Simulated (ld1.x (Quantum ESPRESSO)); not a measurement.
**praseodymium PAW: all-electron and pseudo phase curves**

* Element: praseodymium (Pr)
* Generator: ld1.x (Quantum ESPRESSO) 7.5
* Type: PAW
* Functional: PBE
* Relativity: scalar-relativistic
* Frozen core: [Kr]
* Valence charge: 23
* Reference configuration: 4d10 4f3 5s2 5p6 5d0 6s0.5 6p0 (charge +1.5)
* Partial waves: 5s (bound): rcut 1.90, rcutus 2.05 bohr; 6s (bound): rcut 1.90, rcutus 2.05 bohr; 5p (bound): rcut 2.35, rcutus 3.25 bohr; 6p (bound, empty): rcut 2.35, rcutus 3.25 bohr; 4d (bound): rcut 0.95, rcutus 1.15 bohr; 5d (bound, empty): rcut 0.95, rcutus 1.15 bohr; 4f (bound): rcut 1.25, rcutus 1.70 bohr; 4f channel at 1.05 Ry: rcut 1.25, rcutus 1.70 bohr
* Local potential: all-electron potential smoothed inside 2.20 bohr (lloc = -1)
* Core correction: Bessel-smoothed model core, default radius (core density twice the valence density)
* Augmentation charge: BESSEL, radius 0.95 bohr

The phase is arctan(r·u′/u) with u = r·R(r), unwrapped; energies in Ry, scanned from -11 to 5 Ry. A pole is an energy at which the radial function vanishes at the test radius. The pseudo phase is shifted by a multiple of π to meet the all-electron one at the reference energy, and phase errors are pseudo minus all-electron; the curves can meet again beyond the range given. Levels narrower than the energy grid can be missing from the lists of poles.

| channel | radius (bohr) | reference energy (Ry) | poles, all-electron | poles, pseudo | unbroken range about the reference energy with phases within 0.05 rad | phase error 1 Ry above the reference energy (rad) |
| --- | --- | --- | --- | --- | --- | --- |
| s | 3.55 | -0.78 | -3.52, 0.72 | -3.52, 0.71, 4.04 | below 2.2 | -0.001 |
| p | 3.55 | -0.54 | -2.18, 1.64 | -2.88, -2.19, 1.36 | -2.3 to -0.1 | -0.041 |
| d | 3.55 | -0.76 | -0.36, 3.34 | -0.36, 3.38 | the whole range | +0.001 |
| f | 3.55 | -0.76 | -0.72, 1.74 | -0.72, 1.74 | below 3.4 | +0.000 |

The ghost test of this file was not conclusive. Its overlap operator is not positive definite in a basis up to 400 Ry (lowest eigenvalue p -0.29), so the file is unfit for use: the generalised eigenproblem breaks down once the basis is large enough, and its test numbers describe a broken file.

Phases in the p channel:

```
E (Ry)  all-electron  pseudo
-11.00         1.481   4.623
-10.76         1.480   4.622
-10.52         1.479   4.621
-10.28         1.478   4.620
-10.04         1.477   4.619
 -9.80         1.475   4.617
 -9.56         1.474   4.616
 -9.32         1.472   4.615
 -9.08         1.471   4.613
 -8.84         1.470   4.612
 -8.60         1.468   4.610
 -8.36         1.466   4.608
 -8.12         1.464   4.607
 -7.88         1.462   4.605
 -7.64         1.461   4.603
 -7.40         1.458   4.601
 -7.16         1.456   4.599
 -6.92         1.454   4.597
 -6.68         1.451   4.594
 -6.44         1.449   4.592
 -6.20         1.446   4.589
 -5.96         1.443   4.586
 -5.72         1.439   4.583
 -5.48         1.436   4.580
 -5.24         1.432   4.576
 -5.00         1.427   4.572
 -4.76         1.422   4.568
 -4.52         1.417   4.563
 -4.28         1.411   4.559
 -4.04         1.404   4.553
 -3.80         1.395   4.548
 -3.56         1.385   4.542
 -3.32         1.373   4.539
 -3.08         1.356   4.553
 -2.84         1.331   0.176
 -2.60         1.278   1.208
 -2.36         0.886   0.800
 -2.12        -1.654  -1.662
 -1.88        -1.756  -1.767
 -1.64        -1.806  -1.815
 -1.40        -1.852  -1.860
 -1.16        -1.909  -1.915
 -0.92        -1.992  -1.995
 -0.68        -2.132  -2.133
 -0.44        -2.417  -2.418
 -0.20        -3.065  -3.092
  0.04        -3.868  -3.922
  0.28        -4.267  -4.313
  0.52        -4.448  -4.488
  0.76        -4.548  -4.585
  1.00        -4.611  -4.648
  1.24        -4.657  -4.694
  1.48        -4.692  -4.731
  1.72        -4.722  -4.763
  1.96        -4.748  -4.794
  2.20        -4.774  -4.826
  2.44        -4.801  -4.861
  2.68        -4.830  -4.903
  2.92        -4.865  -4.957
  3.16        -4.912  -5.034
  3.40        -4.979  -5.155
  3.64        -5.091  -5.379
  3.88        -5.326  -5.848
  4.12        -5.948  -6.604
  4.36        -6.924  -7.133
  4.60        -7.369  -7.384
  4.84        -7.547  -7.515
```

Timing: the run behind this needed 1.4 s on one thread (processor not recorded).
